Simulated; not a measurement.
Values are calculated unless marked as measured or tabulated.
Rf27+, configuration [Kr] 4d10 4f14 5s2 5p(1/2: 2, 3/2: 3) 5d10 (not the ground configuration). Code: a radial shooting solver on a logarithmic mesh with Libxc functionals. Model: Dirac Kohn-Sham, BLYP, spin-unpolarised, spherical densities, finite nucleus; Fermi nuclear charge, rms radius 5.95 fm (estimated from 0.836 A^(1/3) + 0.57 fm). Some entries of the table are withheld. Estimate them.

orbital,occ.,eigenvalue (eV),r(max) (bohr)
1s1/2,2,-157865.3,(1)
2s1/2,2,-31558.88,0.03978
2p1/2,2,-30650.75,0.02712
2p3/2,4,-23457.61,0.03777
3s1/2,2,-8805.799,0.1133
3p1/2,2,-8374.998,0.1038
3p3/2,4,-6664.026,0.1246
3d3/2,4,-5988.226,0.09485
3d5/2,6,-5670.410,0.1001
4s1/2,2,-2914.095,0.2505
4p1/2,2,-2709.833,0.2452
4p3/2,4,-2232.884,0.2837
4d3/2,4,-1912.209,0.2698
4d5/2,6,-1829.207,0.2801
4f5/2,6,-1408.797,0.2311
4f7/2,8,-1384.925,0.2355
5s1/2,2,-1199.840,0.4994
5p1/2,2,(2),0.5058
5p3/2,3,(3),0.5740
5d3/2,4,(4),0.5922
5d5/2,6,(5),0.6107

Answer. 
(1) 1s1/2 r(max) (bohr): 0.006357
(2) 5p1/2 eigenvalue (eV): -1110.557
(3) 5p3/2 eigenvalue (eV): -968.9493
(4) 5d3/2 eigenvalue (eV): -833.4312
(5) 5d5/2 eigenvalue (eV): -809.9462

Time and hardware: the calculation behind this took 0.21 s of wall time on one thread (processor not recorded).
